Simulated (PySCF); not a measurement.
Run record: geometry optimisation, `CCB(Cl)Br`.

Method: PBE0-D3(BJ)/def2-SVP geometry optimisation, gas phase (PySCF 2.14.0). Start geometry: GFN2-xTB. The command runs a driver script over a list of jobs; the input below is this job's line of settings and its coordinates in Å.

Command:
```bash
OMP_NUM_THREADS=1 python probes_run.py task.json out
```

Input:
```
{"job": {"xc": "PBE0", "basis": "def2-SVP", "d3": "d3bj", "grid": 1, "shake": 0.01, "kind": "geom"}, "charge": 0, "multiplicity": 1}
C     -1.205230     0.040180     0.332620
C      0.068260    -0.542660    -0.212340
B      1.322060     0.407580    -0.203560
Cl     1.316690     2.020230     0.386720
Br     2.979490    -0.270200    -0.858530
H     -1.108930     0.378000     1.362180
H     -1.502160     0.936780    -0.253060
H     -2.017980    -0.654690     0.273080
H     -0.100690    -0.884700    -1.214960
H      0.298940    -1.451460     0.366800
```

Output:
```
step   0  E = -3137.41216543  max force = 0.026288
step   1  E = -3137.41533994  max force = 0.008385
step   2  E = -3137.41552290  max force = 0.003040
step   3  E = -3137.41553531  max force = 0.000796
step   4  E = -3137.41554978  max force = 0.000239
optimisation converged
```

Energies in Eh; «max force» is the largest Cartesian gradient component in Eh/bohr.

Task: How much energy does the optimisation release, in eV?

Result: E(step 0) − E(last step) = 0.003384 Eh, which is 0.092 eV.

In short: final energy -3137.41555 Eh after 4 steps; dipole 1.43 D.

Time: 35 s; peak memory 0.45 GiB. Hardware: an Arm Neoverse V1 with one thread, shared host with 32 logical CPUs at a one-minute load of 24.
Labels such as C1 count atoms from 1, the log's own numbers from 0.
